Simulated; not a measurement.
niobium atom (Nb), sextet (core potentials on Nb).

The input:
Input:
```yaml
crystal:
  periodic: [false, false, false]
  atoms:
    - {symbol: Nb, position_ang: [0.00000000, 0.00000000, 0.00000000]}
basis:
  gaussian:
    orbitals: def2-SV_P_.json
hamiltonian:
  xc: pbe
magnetization: {spin_polarized: true, initial_magnetization: 5}
```
The basis file holds def2-SV(P) in the JSON format of the Basis Set Exchange.

**Question.** What does this run give for the total energy, <S^2>, number of basis functions?

**Answer.** 
| Quantity | Result |
|---|---|
| total energy | -56.8229 Eh |
| <S^2> | 8.750 |
| number of basis functions | 24 |
